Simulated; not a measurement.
Question: Spin polarisation of the 4f8 shell in the terbium ion Tb3+. Start: [Xe] 4f(up 4, down 4); electrons of 4f are moved from spin down to spin up, other shells keep equal spins. Calculated with a radial shooting solver on a logarithmic mesh with Libxc functionals: scalar-relativistic Kohn-Sham, SCAN, spin-polarised, spherical densities, finite nucleus; meta-GGA in the generalised Kohn-Sham scheme; Fermi nuclear charge, rms radius of each element as measured or else 0.836 A^(1/3) + 0.57 fm. Estimate the energy gained and the exchange splitting at a moment of 6 Bohr magnetons.

Answer: At moment 6 the spin-polarisation energy is -9.579 eV and the 4f exchange splitting 6.360 eV, that is 1.060 eV per Bohr magneton; E = -I m^2/4 would give I = 1.064 eV.

Timing: of two timed runs behind this, the shorter needed 0.17 s of wall time and the longer 0.2 s, on one thread (processor not recorded).
